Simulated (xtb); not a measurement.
xtb input:

```bash
xtb mol.xyz --gfn 1 --sp --chrg -1 --uhf 1
```
mol.xyz:
```
3

Si    -0.37602088     0.42388213     1.20625302
Br     0.94016301    -0.93238406    -0.36411320
Cl    -1.62596546     1.57053485    -0.24374003
```

### Question
What final total energy does it print?

### Answer
-10.19892 Eh (GFN1-xTB).
